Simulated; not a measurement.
Relaxation of a periodic cell of 27 atoms, H18SO8 (contents 8 H2O + 1 SH2, density as packed 0.90 g/cm³ with natural masses), to a largest force component of 0.3 eV/Å in at most 15 steps.

Method: DFT r2SCAN-D3(BJ), scalar-relativistic, plane waves, PAW. Settings: accuracy low, cutoff 500 eV, k mesh 1x1x1, fermi-dirac smearing 0.02 eV, no spin polarisation.

```xyz
27
Lattice="6.9104 0.0000 0.0000 0.0000 6.9104 0.0000 0.0000 0.0000 6.9104" Properties=species:S:1:pos:R:3
O 4.146 0.478 3.698
H 4.163 1.258 3.124
H 4.200 -0.268 3.082
O 3.301 4.852 1.981
H 3.295 5.099 1.045
H 3.680 3.960 1.985
O 3.756 1.412 7.213
H 4.264 1.774 6.472
H 2.941 1.088 6.802
O 5.090 4.501 6.542
H 5.325 5.368 6.179
H 4.703 4.029 5.791
O 0.668 3.342 4.737
H -0.013 3.909 4.346
H 0.877 2.708 4.035
O 6.187 2.043 1.616
H 6.073 2.215 2.563
H 5.788 1.170 1.487
O 1.129 6.054 5.339
H 0.635 6.887 5.327
H 1.142 5.776 4.411
O 1.147 4.481 1.067
H 0.541 4.989 1.626
H 0.707 4.460 0.204
S 6.204 6.396 2.522
H 5.710 6.492 1.281
H 5.174 5.660 2.959
```

Q: Where does it end, and by what steps?

A: It did not converge within its limit. Limits of this set-up: coarse k mesh, low accuracy level. After 14 steps the energy has fallen by 4.778 eV; O16 moved furthest, 1.81 Å.

```json
{"step": "0", "energy less start (eV)": "0.0000", "largest force component (eV/Å)": "1.734", "accepted": "yes"}
{"step": "1", "energy less start (eV)": "-1.2054", "largest force component (eV/Å)": "1.339", "accepted": "yes"}
{"step": "2", "energy less start (eV)": "-1.6506", "largest force component (eV/Å)": "3.197", "accepted": "yes"}
{"step": "3", "energy less start (eV)": "-2.2261", "largest force component (eV/Å)": "2.648", "accepted": "yes"}
{"step": "4", "energy less start (eV)": "-2.5678", "largest force component (eV/Å)": "2.225", "accepted": "yes"}
{"step": "5", "energy less start (eV)": "-2.8846", "largest force component (eV/Å)": "1.290", "accepted": "yes"}
{"step": "6", "energy less start (eV)": "-3.1830", "largest force component (eV/Å)": "1.156", "accepted": "yes"}
{"step": "7", "energy less start (eV)": "-3.4859", "largest force component (eV/Å)": "1.260", "accepted": "yes"}
{"step": "8", "energy less start (eV)": "-3.7416", "largest force component (eV/Å)": "1.818", "accepted": "yes"}
{"step": "9", "energy less start (eV)": "-3.9806", "largest force component (eV/Å)": "1.178", "accepted": "yes"}
{"step": "10", "energy less start (eV)": "-4.1504", "largest force component (eV/Å)": "1.123", "accepted": "yes"}
{"step": "11", "energy less start (eV)": "-4.3507", "largest force component (eV/Å)": "0.821", "accepted": "yes"}
{"step": "12", "energy less start (eV)": "-4.5096", "largest force component (eV/Å)": "0.816", "accepted": "yes"}
{"step": "13", "energy less start (eV)": "-4.6527", "largest force component (eV/Å)": "0.656", "accepted": "yes"}
{"step": "14", "energy less start (eV)": "-4.7784", "largest force component (eV/Å)": "0.865", "accepted": "yes"}
```

```xyz
27
Lattice="6.9104 0.0000 0.0000 0.0000 6.9104 0.0000 0.0000 0.0000 6.9104" Properties=species:S:1:pos:R:3
O 3.461 0.195 4.117
H 3.778 0.919 3.542
H 3.506 -0.611 3.565
O 3.538 4.801 2.571
H 2.829 4.618 1.929
H 4.003 3.940 2.622
O 3.979 0.859 6.986
H 4.096 0.823 6.006
H 3.076 0.528 7.099
O 6.266 4.795 5.535
H 6.734 5.653 5.434
H 5.325 5.003 5.563
O 0.163 2.624 4.030
H -0.101 3.439 4.515
H 0.844 2.895 3.396
O 4.646 2.273 2.539
H 5.568 2.227 2.855
H 4.639 1.884 1.643
O 0.923 7.077 5.377
H 0.572 7.916 5.028
H 1.763 6.991 4.885
O 1.312 3.920 1.107
H 0.712 4.664 1.335
H 1.056 3.709 0.200
S 6.620 6.506 2.056
H 5.962 6.611 0.890
H 5.566 5.874 2.608
```

Time of the run: 3.3 min on 1 thread of Arm Neoverse V2 (shared host), peak memory 0.66 GiB.
